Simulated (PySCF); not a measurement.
Radial density of U⁵²⁺ (uranium, charge +52)

BHandHLYP, [Kr] 4d4, high-spin 5D determinant. Computed with PySCF 2.14 in an uncontracted even-tempered set (18 s from 7.2 bohr⁻², ratio 2.5; 14 p from 9.3 bohr⁻², ratio 2.5; 8 d from 9.3 bohr⁻², ratio 2.5; 4 f from 40 bohr⁻², ratio 2.7; 3 g from 60 bohr⁻², ratio 2.7), with the spin-free X2C one-electron Hamiltonian (Gaussian nucleus).

```
r (bohr)  4πr²ρ (e/bohr)  4πr²(ρα − ρβ)
  0.0127           124.6         0.0101
  0.0213           123.6         0.1323
  0.0359           175.3         1.0917
  0.0604           149.1         4.9098
   0.102           156.9         6.3700
   0.171           100.3         0.3392
   0.287           60.91        17.2628
   0.483           10.61         3.5824
   0.813         0.03437         0.0166
```

Densities and radii are taken from the X2C orbitals without a picture-change correction, which distorts them close to the nucleus.

Spin-orbit coupling is strong in this species (close to jj coupling), so the high-spin LS determinant is a model state, not a physical level.
